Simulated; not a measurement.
A set of 12 reactions (group exchange), with CCSD(T)/CBS values in kJ/mol:

```tsv
reaction	ΔE
`NC(=O)C[SeH]` + `C[SiH2]F` → `C[SiH](F)[SeH]` + `CC(N)=O`	-114.5
`C[SiH2]CS` + `C[S][AlH2]` → `C[SiH2]C[S][AlH2]` + CH₃SH	29.5
`C[SiH2]C(=N)O` + `OBF` → `C[SiH2]BO` + `N=C(O)F`	220.7
`CO/C(O)=C/C=O` + BH₃ → `B/C=C(/O)OC` + `C=O`	-10.8
`C[SiH2][SiH](N)Cl` + `N=C(O)F` → `N=C(F)[SiH](N)Cl` + `C[SiH2]O`	-112.9
`[F][Al]([Cl])[O][SiH3]` + `[GaH3]` → `[SiH3][O][Al]([Cl])[GaH2]` + H–F	139.2
`C[SiH2][SiH](N)Cl` + `CC(F)(F)Cl` → `C[SiH2][SiH](Cl)Cl` + `CC(N)(F)F`	-73.4
`[SiH3]CBC=S` + `C[AsH][SiH3]` → `[SiH3]C[AsH][SiH3]` + `CBC=S`	12.0
`S/C=[CH]\[InH2]` + GeH₄ → `S/C=[CH]\[GeH3]` + `[InH3]`	10.5
`CC[SiH2]CC` + `C=CN=C` → `C=NC(=C)C` + `CC[SiH2]C`	-22.6
`C[S][In]([CH3])[F]` + `OC(O)I` → `[CH3][In]([F])[I]` + `CSC(O)O`	-78.6
`[NH2][Ga]([OH])[Br]` + CH₄ → `[CH3][Ga]([NH2])[OH]` + HBr	131.6
```

Gas-phase electronic energies from the program, PBE0-D4/def2-TZVP geometries. CCSD(T)/CBS adds triple-zeta CCSD(T) − MP2 to the extrapolated MP2 energy (def2 sets, frozen cores). This one scheme is used for every species. Double bonds are as drawn, so ΔE can hold a change between cis and trans. Functionals use def2-TZVPP. B3LYP here is the variant with VWN-RPA as its local correlation; programs differ in this. Elements past krypton have def2 core potentials. For As, Br, Ga, Ge, I, In, Se outer-core shells are correlated without core-valence functions, which leaves a few kJ/mol of doubt a bond. Scalar relativity is left out up to krypton. Each species was taken in one conformer, which may not be the lowest.

(1) Give the mean, mean absolute and largest difference (level minus CCSD(T)/CBS, kJ/mol) for: PBE-D4, r2SCAN-D4, PBE0-D4, ωB97X-V, ωB97M-V, r2SCAN, PBE0, B3LYP, HF/def2-TZVPP, SCS-MP2/def2-TZVPP, CCSD/def2-TZVPP, MP2/def2-QZVPP, HF/CBS(def2), MP2/CBS(def2). (Estimate.)

The largest T1 diagnostic in the set is 0.019, for `CBC=S` (customary mark 0.02).

CCSD(T)/CBS is a level of theory with its own doubt, and the functionals carry their triple-zeta basis error, so these figures describe this set and don't rank the functionals.

## Answers

(1) The program gave:
| level | mean | mean absolute | largest |
| --- | --- | --- | --- |
| PBE-D4 | 0.1 | 8.2 | 33.2 |
| r2SCAN-D4 | 1.3 | 5.4 | 18.7 |
| PBE0-D4 | -0.5 | 6.7 | 31.4 |
| ωB97X-V | 0.2 | 5.5 | -16.6 |
| ωB97M-V | -0.5 | 3.4 | -7.7 |
| r2SCAN | 1.4 | 5.6 | 18.2 |
| PBE0 | -0.4 | 6.6 | 30.1 |
| B3LYP | 1.9 | 4.3 | -10.5 |
| HF/def2-TZVPP | 2.6 | 11.4 | 27.4 |
| SCS-MP2/def2-TZVPP | 2.0 | 3.3 | 12.5 |
| CCSD/def2-TZVPP | 0.6 | 2.9 | 6.3 |
| MP2/def2-QZVPP | 1.0 | 3.4 | 8.7 |
| HF/CBS(def2) | 2.9 | 11.1 | 30.4 |
| MP2/CBS(def2) | 0.5 | 3.7 | 10.4 |

Wall times of runs on species here (2 to 17 atoms): PBE-D4/def2-TZVPP single point (46 runs), 0.2 to 4.2 s each on 2 to 4 threads; r2SCAN-D4/def2-TZVPP single point (46 runs), 0.5 to 8 s each on 2 to 4 threads; wB97X-V/def2-TZVPP single point (46 runs), 0.4 to 14 s each on 2 to 4 threads; CCSD(T)/def2-QZVPP single point (11 runs), 0.75 to 80 s each on 2 to 4 threads, plus one NVIDIA H100 GPU for one of the runs; PBE0-D4/def2-TZVP relaxation (46 runs), 0.76 s to 3.4 min each on 2 to 4 threads; PBE0-D4/def2-TZVP vibrational analysis (40 runs), 1.2 s to 5 min each on 2 to 4 threads. They ran on various AMD EPYC, Arm Neoverse and Intel Xeon processors (where recorded). Some hosts and some GPUs were shared with other jobs. The program was a development build.
